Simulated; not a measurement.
Reactions of CH₄GeO, SMILES `C[O][GeH]`.

Gas-phase electronic energies from the program, PBE0-D4/def2-TZVP geometries. CCSD(T)/CBS is the MP2 limit (def2-TZVPP, def2-QZVPP) plus CCSD(T) − MP2 in def2-TZVPP, frozen cores. This one scheme is used for every species. def2 core potentials past Kr. For Br, Ge, Sn outer-core shells are correlated without core-valence functions, which leaves a few kJ/mol of doubt a bond. Scalar relativity is left out up to krypton. One conformer a species, not always the lowest.

```tsv
reaction	MP2/CBS(def2) (eV)
`C[O][GeH]` + `C=C(Cl)Br` → `C[O][Ge][Cl]` + `C=CBr`	-2.32
`C[O][GeH]` + `CN([SiH2]Cl)[SiH](O)F` → `C[O][Ge][OH]` + `CN([SiH2]F)[SiH2]Cl`	-0.02
`C[O][GeH]` + `N[SiH](O)Cl` → `[Cl][GeH]` + `CO[SiH](N)O`	-0.30
`C[O][GeH]` + `BrB(Br)Br` → `[GeH][Br]` + `COB(Br)Br`	-1.10
`C[O][GeH]` + H₂O → `[OH][GeH]` + CH₃OH	0.10
`C[O][GeH]` + `[F][SnH]([F])[F]` → `C[O][Ge][F]` + `[F][SnH2][F]`	-0.99
`C[O][GeH]` + `COB1C[SiH2]1` → `C[O][Ge][O]C` + `B1C[SiH2]1`	0.11
```

Task: Give the CCSD(T)/CBS values in the same order. (Estimate.)

Result: Computed: -2.28, 0.04, -0.34, -1.16, 0.09, -0.95, 0.19 eV.

Largest T1 diagnostic: 0.016, for `C[O][GeH]`.

Wall-clock times of runs on species here: PBE0-D4/def2-TZVP vibrational analysis (18 runs), 0.8 s to 2.9 min each. They ran on 2 to 4 threads of various AMD EPYC and Arm Neoverse processors (where recorded). Some shared hosts; development build.
